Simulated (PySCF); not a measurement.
C₂H₅O₂ (SMILES CC(O)=[OH+]), charge +1, singlet, at a GFN2-xTB geometry. Base run: PySCF with B3LYP/6-31G*.

The PySCF input:
```python
from pyscf import gto, scf, dft

mol = gto.Mole()
mol.atom = '''
    C    -0.05075687    0.03312616   -0.00106988
    O     0.11377432    1.30478316   -0.05777828
    O    -1.23877575   -0.41055690    0.02708311
    H    -1.95695509    0.25637179    0.00329567
    C     1.04903561   -0.93384435    0.03298616
    H     2.03083415   -0.46821058    0.00540150
    H     0.96274621   -1.55815232    0.92681972
    H     0.94995395   -1.63357894   -0.80169884
    H     1.02375979    1.65406907   -0.07975445
'''
mol.basis = '6-31g*'
mol.charge = 1
mol.verbose = 4
mol.symmetry = True
mol.build()

mf = dft.RKS(mol)
mf.xc = 'b3lyp'
mf.kernel()
mf.analyze()
```

The base run was repeated with changes; each row names its change, and settings that it needs were set with it.

| change | ΔE vs base (eV) | point group used | SCF cycles |
|---|---|---|---|
| base | 0.00 | Cs | 10 |
| irrep_nelec = A':28 A":4 | 24.56 | Cs | 16 |
| symmetry = off | 0.00 | C1 | 10 |
| irrep_nelec = A':24 A":8 | 17.93 | Cs | 16 |
